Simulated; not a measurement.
Stepwise reaction of `CN([SiH2]Cl)[SiH2]Cl` with hydrogen, as a gas-phase model of exchange steps in deposition or etching. ΔE in kJ/mol.

Isolated molecules relaxed with PBE0-D4/def2-TZVP; ΔE leaves out vibrations. CCSD(T)/CBS adds triple-zeta CCSD(T) − MP2 to the extrapolated MP2 energy (def2 sets, frozen cores). This one scheme is used for every species. Functionals use def2-TZVPP. B3LYP here is the variant with VWN-RPA as its local correlation; programs differ in this. Each species was taken in one conformer, which may not be the lowest.

| step | reaction | PBE-D4 | B3LYP-D4 | ωB97M-V | CCSD(T)/CBS |
| --- | --- | --- | --- | --- | --- |
| 2 | `CN([SiH3])[SiH2]Cl` + H₂ → `CN([SiH3])[SiH3]` + HCl | 94.8 | 93.9 | 95.4 | 95.2 |

(1) Give the row of step 1, `CN([SiH2]Cl)[SiH2]Cl` + H₂ → `CN([SiH3])[SiH2]Cl` + HCl. (Estimate.)

(2) By hand: ΔE of the 2 steps together at CCSD(T)/CBS.

## Answers

(1) The calculation gave: 
```csv
step,reaction,PBE-D4,B3LYP-D4,ωB97M-V,CCSD(T)/CBS
1,`CN([SiH2]Cl)[SiH2]Cl` + H₂ → `CN([SiH3])[SiH2]Cl` + HCl,89.6,88.9,90.7,90.4
```

(2) (90.4) + (95.2) = 185.6 kJ/mol, or 92.8 kJ/mol a step.

In ΔE the steps differ by no more than 4.8 kJ/mol. All are uphill at CCSD(T)/CBS. PBE-D4 differs from CCSD(T)/CBS by -0.8 to -0.4 kJ/mol a step. Isolated molecules leave out the surface, adducts and barriers. Largest T1 diagnostic: 0.011.

Wall times of runs on species here (2 to 13 atoms): PBE-D4/def2-TZVPP single point (5 runs), 0.1 to 3.3 s each on 2 to 4 threads, plus one NVIDIA H100 GPU for one of the runs; PBE0-D4/def2-TZVP vibrational analysis (4 runs), 0.15 s to 2.6 min each on 2 to 4 threads. They ran on various AMD EPYC and Intel Xeon processors (where recorded). Some hosts and some GPUs were shared with other jobs. The program was a development build.
